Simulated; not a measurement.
Xe2+, configuration [Kr] 4d10 5s2 5p4. All-electron calculation, scalar-relativistic Kohn-Sham, HCTH/407, spin-polarised, spherical densities, finite nucleus; open shells are filled with parallel spins first (spin-orbit coupling, left out, can overturn this in heavy ions); Fermi nuclear charge, rms radius 4.7859 fm. Program: a radial shooting solver on a logarithmic mesh with Libxc functionals.

Unscreened Slater integrals over Kohn-Sham orbitals (cm^-1). They are taken over the spin-up orbitals. Empty in this configuration: 6s.

\begin{tabular}{lr}
integral & value \\ \hline
F0(5p,5p) & 95729 \\
F2(5p,5p) & 52084 \\
F0(5p,5s) & 102300 \\
G1(5p,5s) & 68617 \\
F0(5p,4d) & 119210 \\
F2(5p,4d) & 33719 \\
G1(5p,4d) & 10261 \\
G3(5p,4d) & 9673.2 \\
F0(5p,6s) & 57520 \\
G1(5p,6s) & 5457.9 \\
F0(5s,5s) & 110960 \\
F0(5s,4d) & 135320 \\
G2(5s,4d) & 16138 \\
F0(5s,6s) & 58721 \\
G0(5s,6s) & 3137.8 \\
F0(4d,4d) & 227060 \\
F2(4d,4d) & 115190 \\
F4(4d,4d) & 76613 \\
F0(4d,6s) & 62558 \\
G2(4d,6s) & 2269.3 \\
F0(6s,6s) & 47339 \\
\end{tabular}

Derived for the open shells (J is the average intra-shell exchange parameter used in DFT+U). 5p: J = F2/5 = 10420 cm^-1.

Timing: the run behind this took 0.31 s on one thread (processor not recorded).
